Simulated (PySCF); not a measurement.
C4H6Si. Atoms are numbered in the order given.

```xyz
11

C      2.4575     0.4865     1.2051
C      1.5591     0.2629     0.4151
Si     0.1878    -0.0841    -0.7594
C     -1.3513    -0.5940     0.1655
C     -2.5133     0.0608     0.0643
H      3.2526     0.6857     1.9017
H     -0.1059     1.1457    -1.5532
H      0.6461    -1.1695    -1.6783
H     -1.3013    -1.4737     0.8206
H     -2.6241     0.9485    -0.5690
H     -3.4091    -0.2564     0.6099
```
Charge 0, spin multiplicity 1.

Geometry: PBE0-D3(BJ)/def2-SVP. Other conformers were not sampled.

These are B3LYP/def2-TZVP (PySCF) values and carry that method's errors.

ESP charges are fitted to the potential on shells at 1.4 to 2.0 van der Waals radii. Atomic charges (e):

```csv
atom,IAO,ESP fit,meta-Löwdin,Mulliken
C1,-0.19,-0.40,-0.16,…
C2,-0.34,-0.06,-0.29,…
Si3,0.84,0.33,0.68,0.34
C4,-0.43,-0.17,-0.35,-0.20
C5,-0.26,-0.38,-0.21,-0.24
H6,0.20,0.31,0.17,0.19
H7,-0.13,-0.06,-0.10,…
H8,-0.13,-0.07,-0.10,…
H9,0.15,0.14,0.12,0.11
H10,0.14,0.18,0.11,…
H11,0.15,0.17,0.12,…
```

Q: Some entries are withheld; supply them. (An estimate is asked for; the answer gives what the named calculation found.)

A: 
- C1, Mulliken: -0.14
- C2, Mulliken: -0.20
- H7, Mulliken: -0.05
- H8, Mulliken: -0.05
- H10, Mulliken: 0.12
- H11, Mulliken: 0.12

Q: Give the Mayer and Wiberg (Löwdin basis) orders of the bonds. (Estimate from the structure and the level; the computed values follow.)

A: 
```
bond    Mayer  Wiberg
------  -----  ------
C1–C2    2.78    3.01
C2–Si3   0.99    1.16
Si3–C4   0.97    1.12
C4–C5    1.90    2.22
C1–H6    0.94    0.92
Si3–H7   0.94    0.90
Si3–H8   0.94    0.90
C4–H9    0.93    0.84
C5–H10   0.96    0.89
C5–H11   0.95    0.89
```
